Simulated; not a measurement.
Input (PBE0/def2-TZVPD):

Input:
```yaml
crystal:
  periodic: [false, false, false]
  atoms:
    - {symbol: I, position_ang: [-0.00000000, -0.00000000, -1.30342046]}
    - {symbol: I, position_ang: [0.00000000, 0.00000000, 1.30342046]}
basis:
  gaussian:
    orbitals: def2-TZVPD
hamiltonian:
  xc: {name: PBE0}
magnetization: {spin_polarized: true, initial_magnetization: 2}
```

End of the output:

```
integrals: 0.04 GiB planned
918 factors; their error is unknown
mean field: 0.56 GiB planned
mean field evaluation 1: about -16200.8026 eV, gradient 3.4e0 eV
mean field evaluation 2: about -16200.8800 eV, gradient 1.4e0 eV
mean field evaluation 4: about -16200.8871 eV, gradient 2.2e-1 eV
mean field evaluation 8: about -16201.3705 eV, gradient 1.4e-2 eV
mean field evaluation 16: about -16201.2044 eV, gradient 5.1e0 eV
mean field -16201.37046805 eV, -595.3893830174 hartree, gradient 4.8e-6 eV, S^2 2.006636; 1 other end points of the search recorded, 0 dependent functions left out
reference -16201.37050496 eV, -595.3893843738 hartree; 26, 24 occupied and 92, 94 virtual orbitals, 918 factors
Total energy: -16201.37050496 eV, -595.3893843738 hartree
```
